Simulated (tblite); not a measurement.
C2H9F3Si3.
Cartesian coordinates in Å at the GFN2-xTB level; atoms count from 1:
```
atom  x, y, z in Å
F1    -2.8792    0.2246    0.4148
C2    -2.3336   -0.6750   -0.4325
F3    -2.3550   -0.0920   -1.6509
F4    -3.2114   -1.6967   -0.4977
Si5   -0.5561   -1.2438    0.1164
C6     0.6408    0.1408   -0.3286
Si7    0.1093    1.8745    0.3088
Si8    2.4164   -0.3257    0.1943
H9    -0.7199   -1.4970    1.5479
H10   -0.3622   -2.4947   -0.6219
H11    0.6525    0.2179   -1.4210
H12   -0.1022    1.8048    1.7549
H13   -1.1007    2.3137   -0.3804
H14    1.1944    2.8148    0.0114
H15    3.3422    0.7318   -0.2133
H16    2.4635   -0.5037    1.6449
H17    2.7945   -1.5823   -0.4569
```

Computed with GFN2-xTB (tblite): harmonic, unscaled wavenumbers at the GFN2-xTB geometry, gas phase. Against measured fundamentals such values can be off by several per cent, at times by over 20. Modes of hydrogen on silicon can be 10 to 20 % off. One conformer, not necessarily the lowest.

Harmonic wavenumbers (cm⁻¹): 31.5, 38.2, 73.3, 110.2, 126.6, 148.3, 167.9, 197.7, 214.7, 238.6, 397.5, 434.4, 459.5, 462.8, 487.1, 507.5, 519.2, 537.7, 591.7, 654.3, 657.3, 707.1, 756.0, 764.1, 770.7, 780.3, 783.3, 800.6, 810.9, 818.0, 857.3, 1019.1, 1022.7, 1051.2, 1070.9, 1149.9, 2238.0, 2249.5, 2260.3, 2266.5, 2268.6, 2276.5, 2290.7, 2299.8, 2907.8.

A = 1877, B = 675.1, C = 563.4 MHz; mass 173.996 u (most abundant isotopes); point group C1, symmetry number 1.

Q: What is the zero-point energy?

A: Half the sum of the wavenumbers: 20638 cm⁻¹ = 59.01 kcal/mol.

Q: Give the ideal-gas entropy at 298.15 K and 1 bar in the rigid-rotor, harmonic-oscillator model (classical rotation).

A: Translation 41.40, rotation 30.49, vibration 42.17: S = 114.1 cal/(mol K).

Q: And Cp and H(298.15 K) − H(0)?

A: Cp = 48.68 cal/(mol K), of which vibrations give 40.74 (their classical limit is 45 R = 89.4); H(298.15 K) − H(0) = 8.74 kcal/mol without the zero-point energy, 6.37 from vibrations.

Q: What must be added to the electronic energy to get the Gibbs energy at 298.15 K and 1 bar?

A: ZPE + [H(298.15 K) − H(0)] − T·S = 59.01 + 8.74 − 34.01 = 33.74 kcal/mol.

Q: Blend soft modes into free rotors: weight 1/[1 + (100 cm⁻¹/ν̃)⁴] for the oscillator and the rest for a rotor with moment μB/(μ + B), μ = h/(8π²ν), B = 10⁻⁴⁴ kg m². What vibrational entropy results?

A: 37.91 cal/(mol K) in place of 42.17, which changes −T·S at 298.15 K by +1.27 kcal/mol.

Hindered rotation and anharmonicity are outside this model. Other conformers, if any are populated, would add a mixing term that is left out. The structure is chiral; the term R ln 2 for an equal mix with its mirror image is left out.

Timing: the GFN2-xTB harmonic vibrations run behind this (17 atoms in its input) took 1.4 s of wall time on one thread of Arm Neoverse N1. The host was shared, so the time is rough.
